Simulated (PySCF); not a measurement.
Electric field gradients and quadrupole coupling constants

C6H14Ge.
Z-matrix (Å and degrees, PBE0-D3(BJ)/def2-SVP geometry), rows numbered from 1:
```
C 
C   1  1.3387
C   2  1.5001  1  121.65
C   2  1.5162  1  120.73  3   179.51
C   4  1.5290  2  112.18  1   120.15
C   4  1.5356  2  111.95  1  -114.28
Ge  6  1.9642  4  114.58  2    52.11
H   1  1.0939  2  121.46  3   179.53
H   1  1.0938  2  121.42  3    -0.65
H   3  1.1024  2  111.16  1  -114.60
H   3  1.0986  2  111.36  1     5.80
H   3  1.1022  2  111.56  1   126.48
H   4  1.1035  2  106.40  1     2.69
H   5  1.1010  4  110.57  2  -174.55
H   5  1.1009  4  111.23  2   -54.47
H   5  1.1015  4  111.49  2    66.15
H   6  1.1034  4  110.87  2   -70.32
H   6  1.1025  4  109.54  2   173.17
H   7  1.5398  6  111.40  4   -73.55
H   7  1.5434  6  109.11  4   166.85
H   7  1.5412  6  110.18  4    47.62
```

Field gradients from the PBE0/pcSseg-1 density (PySCF, non-relativistic), principal values in atomic units, ordered |Vxx| ≤ |Vyy| ≤ |Vzz|:

```csv
atom,Vxx,Vyy,Vzz
Ge7,0.0145,0.0664,-0.0809
```

Q: Find the asymmetry η = (Vxx − Vyy)/Vzz and the couplings χ = eQV/h (234.96 MHz × Q in barn × V in au), with Q(73Ge) = −0.196 b.

A: 
| atom | environment | nucleus | η | χzz (MHz) | χxx (MHz) | χyy (MHz) |
| --- | --- | --- | --- | --- | --- | --- |
| Ge7 | germanium bonded to C and 3 H | 73Ge | 0.64 | 3.727 | -0.667 | -3.059 |

Q: What is Vzz at Ge7 in SI units (1 au = 9.71736 × 10²¹ V/m²)?

A: -0.0809 au = -0.786 × 10²¹ V/m².

Q: And the gradient at the other heavy atoms, for which no coupling is worked out here?

A: 
```csv
atom,environment,Vzz (au),η
C1,terminal =CH2 carbon,0.238,0.49
C2,fully substituted alkene carbon,0.332,0.57
C3,allylic carbon,0.043,0.74
C4,allylic carbon,-0.063,0.63
C5,methyl carbon,0.049,0.17
C6,sp3 carbon bound to germanium,0.041,0.21
```

Q: What couplings would deuterons (Q(2H) = 0.00286 b) have in place of the hydrogens, at this geometry?

A: 
| atom | bonded to | bond length (Å) | Vzz (au) | η | χzz (kHz) |
| --- | --- | --- | --- | --- | --- |
| H8 | C1 | 1.094 | 0.3064 | 0.07 | 206 |
| H9 | C1 | 1.094 | 0.3068 | 0.07 | 206 |
| H10 | C3 | 1.102 | 0.2895 | 0.02 | 195 |
| H11 | C3 | 1.099 | 0.2950 | 0.03 | 198 |
| H12 | C3 | 1.102 | 0.2895 | 0.03 | 195 |
| H13 | C4 | 1.104 | 0.2789 | 0.01 | 187 |
| H14 | C5 | 1.101 | 0.2922 | 0.02 | 196 |
| H15 | C5 | 1.101 | 0.2913 | 0.02 | 196 |
| H16 | C5 | 1.102 | 0.2904 | 0.02 | 195 |
| H17 | C6 | 1.103 | 0.2898 | 0.03 | 195 |
| H18 | C6 | 1.103 | 0.2916 | 0.03 | 196 |
| H19 | Ge7 | 1.540 | 0.1350 | 0.02 | 91 |
| H20 | Ge7 | 1.543 | 0.1330 | 0.01 | 89 |
| H21 | Ge7 | 1.541 | 0.1343 | 0.01 | 90 |

Geometry: PBE0-D3(BJ)/def2-SVP, one conformer, isolated molecule. The calculation is non-relativistic, for germanium too. With a basis this small, the couplings can be 20 % off.

Timing: the PBE0/pcSseg-1 NMR shielding run behind this (21 atoms in its input) took 85 s of wall time on one thread of Arm Neoverse N1, with a peak memory of 1 GiB. The host was shared with other jobs.
